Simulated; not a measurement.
Problem. Spin polarisation of the 3p3 shell in Cl2+. Start: [Ne] 3s2 3p(up 1.5, down 1.5); electrons of 3p are moved from spin down to spin up, other shells keep equal spins. Calculated with a radial shooting solver on a logarithmic mesh with Libxc functionals: scalar-relativistic Kohn-Sham, SCAN, spin-polarised, spherical densities, finite nucleus; meta-GGA in the generalised Kohn-Sham scheme; Fermi nuclear charge, rms radius of each element as measured or else 0.836 A^(1/3) + 0.57 fm. Estimate the energy gained and the exchange splitting at a moment of 2.25 Bohr magnetons.

Solution. At moment 2.25 the spin-polarisation energy is -2.070 eV and the 3p exchange splitting 3.791 eV, that is 1.685 eV per Bohr magneton; E = -I m^2/4 would give I = 1.635 eV.

Timing: of two timed runs behind this, the shorter took 0.28 s of wall time and the longer 0.3 s, on one thread (processor not recorded).
